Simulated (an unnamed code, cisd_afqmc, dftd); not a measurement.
System: AlH₂Cl, charge 0, singlet. AlH2Cl (SMILES [Cl][AlH2]).
B3LYP-D3(BJ)/def2-TZVP minimum from the unnamed code:
```
Al
H 1 1.5692
H 1 1.5692 2 124.90
Cl 1 2.1060 2 117.55 3 180.00
```
Charge 0, spin multiplicity 1.

Property: enthalpy of formation at 298 K (by atomisation, with harmonic B3LYP-D3(BJ) thermal terms and the atoms' measured values of the G2/97 table; no spin-orbit terms), in kJ/mol. Open shells are spin-unrestricted; no spin-orbit coupling. Correlated methods leave the cores frozen. Rows without X2C or -DK are non-relativistic. The Monte Carlo rows (phaseless AFQMC, CISD trial, step 0.005/hartree) carry one-sigma bars that omit the constraint's bias. Outlying blocks are dropped, and bars are widened where a walk drifts. Over all cases where full CI ran beside it in this data, AFQMC minus full CI had a median of +0.1 mEh and passed +0.4 mEh in a tenth of the cases. CBS(X,Y): correlation extrapolated as X^-3, Hartree-Fock from the larger set (Q,5: extrapolated as (X+1)exp(-9√X)). A bracket is a step between two methods taken in the basis named. The functionals are non-relativistic, so their misses hold any scalar relativity. Double hybrids freeze cores in their MP2 part. 'core' is core correlation in cc-pwCVTZ (1s frozen past Ne), 'X2C' scalar relativity in cc-pVTZ-DK, both at CCSD(T). For partners of very few electrons the exact lower level stands in for a higher one.

```csv
level,program,enthalpy of formation at 298 K (kJ/mol),difference against the last row
"HF/CBS(cc-pV(Q+d)Z,cc-pV(5+d)Z)",unnamed code,90.1,215.6
PBE-D4/def2-TZVPD,unnamed code + dftd4,-98.6,26.9
r2SCAN-D4/def2-TZVPD,unnamed code + dftd4,-126.8,-1.3
B3LYP-D3(BJ)/def2-TZVPD,unnamed code + dftd3,-112.2,13.3
PBE0-D3(BJ)/def2-TZVPD,unnamed code + dftd3,-100.5,25.0
PBE0/def2-TZVPD,unnamed code,-95.8,29.7
wB97M-V/def2-TZVPD,unnamed code,-126.7,-1.2
B2GP-PLYP/def2-TZVPD,unnamed code,-104.1,21.4
CCSD(T)/cc-pV(D+d)Z,unnamed code,-41.7,83.8
CCSD(T)/cc-pV(T+d)Z,unnamed code,-97.9,27.6
CCSD(T)/cc-pV(5+d)Z,unnamed code,-125.8,-0.3
CCSDTQ/cc-pV(D+d)Z,unnamed code,-42.1,83.4
AFQMC/CISD/cc-pV(T+d)Z,cisd_afqmc,-96.6 ± 1.0,28.9
"CCSD(T)/CBS(cc-pV(Q+d)Z,cc-pV(5+d)Z) + [CCSDTQ - CCSD(T)]/cc-pV(D+d)Z + core + X2C",unnamed code,-126.2,-0.7
"CCSD(T)/CBS(cc-pV(Q+d)Z,cc-pV(5+d)Z) + [CCSDT(Q) - CCSD(T)]/cc-pV(T+d)Z + [CCSDTQ - CCSDT(Q)]/cc-pV(D+d)Z + core + X2C",unnamed code,-125.5,0.0
```
